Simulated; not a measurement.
Reactions of C$_{3}$H$_{8}$GaN (`CN=[C](C)[GaH2]`).

Calculated with an electronic-structure code (gas phase, PBE0-D4/def2-TZVP geometries, no zero-point term in ΔE). CCSD(T)/CBS is the MP2 limit (def2-TZVPP, def2-QZVPP) plus CCSD(T) − MP2 in def2-TZVPP, frozen cores. This one scheme is used for every species. Double bonds are as drawn, so ΔE can hold a change between cis and trans. Functionals use def2-TZVPP. B3LYP here is the variant with VWN-RPA as its local correlation; programs differ in this. For Br, Ga outer-core shells are correlated without core-valence functions, which leaves a few kJ/mol of doubt a bond. Scalar relativity is left out up to krypton. One conformer a species, not always the lowest.

| reaction | B3LYP-D4 (kJ/mol) | ωB97X-V (kJ/mol) | CCSD(T)/CBS(def2) (kJ/mol) |
| --- | --- | --- | --- |
| `C/N=[C](\C)[GaH2]` + `[OH][AlH2]` → `[AlH2][O][GaH2]` + `C/C=N/C` | -117 | -119 | -112 |
| `C/N=[C](\C)[GaH2]` + `N#CO` → `N#C[O][GaH2]` + `C/C=N/C` | -142 | -141 | -135 |
| `C/N=[C](\C)[GaH2]` + HBr → `[GaH2][Br]` + `C/C=N/C` | -174 | -177 | -171 |
| `C/N=[C](\C)[GaH2]` + ethanol → `CC[O][GaH2]` + `C/C=N/C` | -99 | -99 | -95 |
| `C/N=[C](\C)[GaH2]` + `BN` → `B[NH][GaH2]` + `C/C=N/C` | -72 | -76 | -75 |
| `C/N=[C](\C)[GaH2]` + `[SiH3]N[SiH3]` → `[SiH3][N]([SiH3])[GaH2]` + `C/C=N/C` | -97 | -96 | -100 |

Largest T1 diagnostic: 0.015, for `N#C[O][GaH2]`.

Wall times of runs on species here (2 to 13 atoms): PBE0-D4/def2-TZVPP single point (14 runs), 0.5 to 4.3 s each on 2 to 4 threads, plus one NVIDIA H100 GPU for one of the runs; PBE0-D4/def2-TZVP vibrational analysis (13 runs), 3.5 s to 2.8 min each on 2 to 4 threads. They ran on various AMD EPYC, Arm Neoverse and Intel Xeon processors (where recorded). Some hosts and some GPUs were shared, so the times are rough. The program was a development build.
